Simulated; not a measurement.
Results of a calculation; reference values are marked as such.
All-electron atom: Zn2+ in [Ar] 3d10.

Level of theory: non-relativistic Kohn-Sham, SCAN, spin-polarised, spherical densities, point nucleus; meta-GGA in the generalised Kohn-Sham scheme (a radial shooting solver on a logarithmic mesh with Libxc functionals).

Energy parts (hartree):
part                       energy
total                 -1778.57639
kinetic                1777.38030
electron-nucleus      -4238.27455
Hartree                 753.17899
exchange-correlation    -70.86113

Orbitals (lengths in bohr, moments of r in powers of bohr):
| orbital | occ. | eigenvalue (hartree) | <r^2> |
|---|---|---|---|
| 1s | 2 | -347.4293 | 0.003502 |
| 2s | 2 | -42.77005 | 0.06204 |
| 2p | 6 | -37.70854 | 0.04882 |
| 3s | 2 | -5.51680 | 0.5517 |
| 3p | 6 | -3.88546 | 0.6083 |
| 3d | 10 | -1.14960 | 0.9944 |

The highest occupied level is 3d at -31.282 eV. Virial ratio -V/T = 2.00067. The electron density at the nucleus is 1.844e+04 e/bohr^3. The density falls to 0.001 e/bohr^3 at r = 2.85 bohr. For comparison, the ionisation energy in NIST's Atomic Spectra Database is 39.723 eV (measured). In exact Kohn-Sham theory the highest level is minus the ionisation energy, but local and semilocal functionals leave it too shallow, through self-interaction and a potential that decays too fast; potentials with the right tail come closer. Summed over all electrons, <r^2> = 15.12 bohr^2, which gives a Langevin (diamagnetic) susceptibility term of -12 x 10^-6 cm^3/mol.

Empty levels of this run are not shown, since the potential may be unsettled where no density lies.

The run behind this took 0.09 s of wall time on one thread (processor not recorded).
